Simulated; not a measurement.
Values are calculated unless marked as measured or tabulated.
Question: Species: the dubnium ion Db3+. Configuration: [Rn] 5f14 6d2. Code: a radial shooting solver on a logarithmic mesh with Libxc functionals. Model: scalar-relativistic Kohn-Sham, PBE, spin-polarised, spherical densities, finite nucleus; open shells are filled with parallel spins first (spin-orbit coupling, left out, can overturn this in heavy ions); Fermi nuclear charge, rms radius 5.96 fm (estimated from 0.836 A^(1/3) + 0.57 fm). Some entries of the table are withheld. Estimate them.

orbital,occ.,eigenvalue (eV),<r> (bohr),<r^2> (bohr^2)
1s down,1,-161656.0,0.01105,0.0001756
1s up,1,-161656.0,0.01105,0.0001756
2s up,1,-31926.42,0.04635,0.002575
2s down,1,-31926.37,0.04635,0.002575
2p up,3,-25030.09,0.04520,0.002515
2p down,3,-25030.05,0.04520,0.002515
3s up,1,-8411.603,0.1202,0.01660
3s down,1,-8411.595,0.1202,0.01660
3p up,3,-6551.241,0.1279,0.01901
3p down,3,-6551.232,0.1279,0.01901
3d up,5,-5260.672,0.1173,0.01607
3d down,5,-5260.647,0.1173,0.01607
4s up,1,-2326.119,0.2572,0.07467
4s down,1,-2326.087,0.2572,0.07467
4p up,3,-1722.138,0.2835,0.09123
4p down,3,-1722.110,0.2835,0.09123
4d up,5,-1230.227,0.2927,0.09841
4d down,5,-1230.193,0.2927,0.09840
4f up,7,-749.2182,0.2805,0.09104
4f down,7,-749.1869,0.2805,0.09104
5s up,1,-577.9356,0.5155,0.2971
5s down,1,-577.8572,0.5155,0.2971
5p up,3,-381.2425,0.5894,0.3899
5p down,3,-381.1806,0.5894,0.3899
5d up,5,-208.4476,0.6747,0.5164
5d down,5,-208.3899,0.6745,0.5161
6s up,1,-111.1397,1.111,1.377
6s down,1,-110.6342,1.106,1.366
6p up,3,-64.2159,1.401,2.202
6p down,3,-63.1603,1.392,2.174
5f up,7,-50.7414,0.8978,0.9610
5f down,7,-50.4806,0.8923,0.9468
7s up,0,-29.0424,2.629,7.678
6d up,2,-28.0055,2.058,(1)
7s down,0,-27.5369,2.632,7.687
6d down,0,-26.4481,2.055,(2)
7p up,0,-19.7825,3.395,(3)

Answer: 
(1) 6d up <r^2> (bohr^2): 4.827
(2) 6d down <r^2> (bohr^2): 4.817
(3) 7p up <r^2> (bohr^2): 12.80

The run behind this took 0.38 s (wall time) on one thread (processor not recorded).
